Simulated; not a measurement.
The bromine ion Br3+, configuration [Ar] 3d10 4s2 4p2 (the NIST ground configuration). Method: scalar-relativistic Kohn-Sham, exchange-only B88, spin-polarised, spherical densities, finite nucleus; open shells are filled with parallel spins first; Fermi nuclear charge, rms radius 4.1629 fm; computed with a radial shooting solver on a logarithmic mesh with Libxc functionals.

Unscreened Slater integrals over Kohn-Sham orbitals (eV). They are taken over the spin-up orbitals. Empty in this configuration: 4d.

\begin{tabular}{lr}
integral & value \\ \hline
F0(4p,4p) & 13.867 \\
F2(4p,4p) & 7.3799 \\
F0(4p,4s) & 14.717 \\
G1(4p,4s) & 9.9399 \\
F0(4p,3d) & 17.868 \\
F2(4p,3d) & 3.9501 \\
G1(4p,3d) & 1.3727 \\
G3(4p,3d) & 1.2663 \\
F0(4p,3p) & 17.940 \\
F2(4p,3p) & 3.7680 \\
G0(4p,3p) & 0.96030 \\
G2(4p,3p) & 1.1180 \\
F0(4p,4d) & 11.344 \\
F2(4p,4d) & 5.4699 \\
G1(4p,4d) & 6.5339 \\
G3(4p,4d) & 4.0057 \\
F0(4s,4s) & 15.783 \\
F0(4s,3d) & 19.998 \\
G2(4s,3d) & 1.8161 \\
F0(4s,3p) & 20.095 \\
G1(4s,3p) & 1.4347 \\
F0(4s,4d) & 11.751 \\
G2(4s,4d) & 4.3363 \\
F0(3d,3d) & 42.400 \\
F2(3d,3d) & 20.256 \\
F4(3d,3d) & 12.733 \\
F0(3d,3p) & 42.764 \\
F2(3d,3p) & 20.508 \\
G1(3d,3p) & 24.792 \\
G3(3d,3p) & 15.365 \\
F0(3d,4d) & 13.258 \\
F2(3d,4d) & 2.0971 \\
F4(3d,4d) & 0.87930 \\
G0(3d,4d) & 0.77343 \\
G2(3d,4d) & 0.79917 \\
G4(3d,4d) & 0.58315 \\
F0(3p,3p) & 43.556 \\
F2(3p,3p) & 21.830 \\
F0(3p,4d) & 13.268 \\
F2(3p,4d) & 1.9284 \\
G1(3p,4d) & 0.61118 \\
G3(3p,4d) & 0.50999 \\
F0(4d,4d) & 9.9150 \\
F2(4d,4d) & 5.1592 \\
F4(4d,4d) & 3.4126 \\
\end{tabular}

Derived for the open shells (J is the average intra-shell exchange parameter used in DFT+U). 4p: J = F2/5 = 1.476 eV; in LS coupling 1D lies 6 F2/25 = 1.771 eV above 3P.

The run behind this needed 0.27 s of wall time on one thread (processor not recorded).
